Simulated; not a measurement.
The gradient vanishes at this geometry of Al3Si2 (point group Cs).

```xyz
5

Al    -2.2808    -0.8693     0.5024
Si    -1.1300     1.2672    -0.0452
Al     0.0000    -0.7960    -0.9144
Si     1.1300     1.2672    -0.0452
Al     2.2808    -0.8693     0.5024
```
Charge 0, spin multiplicity 2.

**Question.** A frequency calculation with B3LYP (VWN5)-D3(BJ)/def2-TZVP, unrestricted as run follows. What does it show?

**Answer.** First-order saddle, 220i cm⁻¹. Modes (cm⁻¹): 220i, 40, 101, 184, 206, 213, 329, 357, 478. The lowest imaginary mode moves mainly Si2, Si4, Al1, Al5. Stepping along it and relaxing lowers the energy by 4.94 kcal/mol: the atoms rearrange to a network that is three-dimensional, 5 bonds (1 Al with 1 neighbour, 2 Al with 2 neighbours, 1 Si with 2 neighbours, 1 Si with 3 neighbours), and the point group is then C1 (minimum). The finite-difference Hessian keeps the D3 coordination weights fixed. Another start of this set ends 7.63 kcal/mol lower than the final point (planar, 6 bonds (1 Al with 1 neighbour, 2 Al with 2 neighbours, 1 Si with 3 neighbours, 1 Si with 4 neighbours); Cs). At the final point <S²> = 0.76. The multiplicity was held at 2; other spin states were not compared, and one may lie lower.
